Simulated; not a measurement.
Reactions of `[CH3][SnH]([F])[CH2]Cl`.

Program: an electronic-structure code. Geometries: PBE0-D4/def2-TZVP. ΔE: electronic, gas phase. CCSD(T)/CBS adds triple-zeta CCSD(T) − MP2 to the extrapolated MP2 energy (def2 sets, frozen cores). This one scheme is used for every species. DFT in def2-TZVPP. B3LYP here is the variant with VWN-RPA as its local correlation; programs differ in this. Elements past krypton have def2 core potentials. For Mo, Sn outer-core shells are correlated without core-valence functions, which leaves a few kJ/mol of doubt a bond. Each species was taken in one conformer, which may not be the lowest.

| reaction | CCSD(T)/CBS(def2) (kcal/mol) |
| --- | --- |
| `[CH3][SnH]([F])[CH2]Cl` + ethanol → `CC[O][SnH]([CH3])[F]` + `CCl` | ? |
| `[CH3][SnH]([F])[CH2]Cl` + `[SnH4]` → `Cl[CH2][SnH3]` + `[CH3][SnH2][F]` | ? |
| `[CH3][SnH]([F])[CH2]Cl` + `CBO` → `CBOC` + `[F][SnH2][CH2]Cl` | 22.4 |
| `[CH3][SnH]([F])[CH2]Cl` + tert-butylamine → `[CH3][SnH]([F])[NH]C(C)(C)C` + `CCl` | -5.9 |
| `[CH3][SnH]([F])[CH2]Cl` + `[OH][Mo]([OH])([F])([F])([F])[F]` → `C[O][Mo]([OH])([F])([F])([F])[F]` + `[F][SnH2][CH2]Cl` | 13.0 |
| `[CH3][SnH]([F])[CH2]Cl` + `CCF` → `FCCCCl` + `[CH3][SnH2][F]` | 4.5 |

Q: Fill in the missing values. (An estimate is asked.)

A: the program gave: `[CH3][SnH]([F])[CH2]Cl` + ethanol → `CC[O][SnH]([CH3])[F]` + `CCl`: -12.2 kcal/mol; `[CH3][SnH]([F])[CH2]Cl` + `[SnH4]` → `Cl[CH2][SnH3]` + `[CH3][SnH2][F]`: +2.4 kcal/mol.

Largest T1 diagnostic: 0.025, for `[OH][Mo]([OH])([F])([F])([F])[F]`.

Wall times of runs on species here (5 to 22 atoms): PBE0-D4/def2-TZVPP single point (16 runs), 0.6 to 9 s each on 2 to 6 threads, plus one NVIDIA H100 GPU for 4 of the runs; PBE0-D4/def2-TZVP vibrational analysis (12 runs), 16 s to 5.1 min each on 2 to 4 threads, plus one NVIDIA H100 GPU for 2 of the runs. They ran on various AMD EPYC, Arm Neoverse and Intel Xeon processors (where recorded). Some hosts and some GPUs were shared, and the program was a development build.
